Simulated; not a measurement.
The same path of C2H7Ga + FH (12 atoms, charge 0, multiplicity 1) was run twice with different band settings. Lost on the way: Ga1–H2, H5–F6. Made: Ga1–F6, H2–H5.

Level of theory: RKS PBE/def2-mTZVP.

Relaxed end points:

```xyz
12
Properties=species:S:1:pos:R:3
Ga -0.084 0.299 0.199
H 0.594 1.212 1.387
C 0.257 0.926 -1.646
C -1.291 -1.140 0.823
H 1.849 0.281 1.388
F 2.240 -0.504 0.975
H -0.039 1.980 -1.755
H 1.335 0.867 -1.858
H -0.279 0.333 -2.399
H -2.150 -0.708 1.360
H -0.759 -1.793 1.530
H -1.674 -1.753 -0.003
```

```xyz
12
Properties=species:S:1:pos:R:3
Ga 0.198 -0.447 -0.257
H 1.118 1.675 2.125
C 0.300 0.864 -1.728
C -1.274 -1.242 0.791
H 1.579 1.110 1.938
F 1.816 -1.094 0.218
H -0.189 1.808 -1.448
H 1.348 1.068 -1.983
H -0.211 0.481 -2.623
H -2.064 -0.508 1.002
H -0.891 -1.645 1.737
H -1.730 -2.070 0.227
```

Common settings: movable images 9; climbing image yes; spring 5.0 eV/Å²; optimiser quadratic models (default); force threshold 0.05 eV/Å; iteration limit 60; end points relaxed.

| run | start path |
| --- | --- |
| 1 | through a guess of the saddle point |
| 2 | straight line |

Task: What does each run give, and how far can it be trusted?

Result: Run 1: converged after 9 iterations, highest image 0.170 eV above the first end. A vibrational analysis at the climbing image gives one clearly imaginary mode, 748i cm⁻¹: a first-order saddle point.
Run 2: converged after 10 iterations, highest image 0.171 eV above the first end. Another band between the same ends (9 images) ends at a top of the same energy, where a vibrational analysis finds 1 clearly imaginary mode.
The orbitals stay closed-shell, which can raise the energy where a bond breaks towards radicals; this wasn't checked here.

Wall-clock times: PBE/def2-mTZVP relaxation (2 runs, 12 atoms), 15 to 34 s each; PBE/def2-mTZVP vibrational analysis, 2 min; PBE/def2-mTZVP path search (2 runs, 12 atoms), 3.6 to 4.1 min each. They ran on 2 threads of Arm Neoverse V1. Launch command: `dft run input.yaml --threads 2 --pin off --max-ram 3072MiB --backend cpu --events-out ev --progress --plain --runs-dir out`. This isn't a like-for-like benchmark. The hosts were shared with other jobs. The program was a development build.
